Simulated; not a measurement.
Computed with an electronic-structure code on PBE0-D4/def2-TZVP structures; ΔE is electronic, products minus reactants. CBS: MP2 limit from def2 TZ/QZ plus the TZ coupled-cluster correction, frozen cores. DFT in def2-TZVPP. Scalar relativity is left out up to krypton. One conformer a species, not always the lowest.

`CB([SiH3])[SiH3]` + `C[O][Zn][O]C` → `C[O][Zn][O][SiH3]` + `CB(C)[SiH3]`  (redistribution)

Q: Is it downhill or uphill in electronic energy at CCSD(T)/CBS, and by how much? (Best estimate.)

A: the program gave: Downhill: ΔE = -238.2 kJ/mol.

Q: What do these levels give: LDA (SPW92), r2SCAN0-D4, ωB97M-V, BLYP, r2SCANh, SCS-MP2/def2-TZVPP? (Estimate.)

A: Computed: LDA (SPW92) -212.9, r2SCAN0-D4 -236.7, ωB97M-V -236.9, BLYP -218.2, r2SCANh -232.7, SCS-MP2/def2-TZVPP -246.2 kJ/mol.

Largest T1 diagnostic among the species: 0.017.

From PBE to PBE0 (25 % exact exchange), in def2-TZVPP and without D4, ΔE moves by −13.3 kJ/mol. At CCSD(T), def2-SVP lies +17.3 kJ/mol from the extrapolated value and def2-TZVPP +2.7 kJ/mol.

Wall-clock times of runs on species here: PBE0-D4/def2-TZVP vibrational analysis (4 runs), 61 s to 3 min each. They ran on 2 to 4 threads of AMD EPYC 7R13 or Arm Neoverse V2, plus one NVIDIA H100 GPU for 2 of the runs. Shared hosts and GPUs; development build.
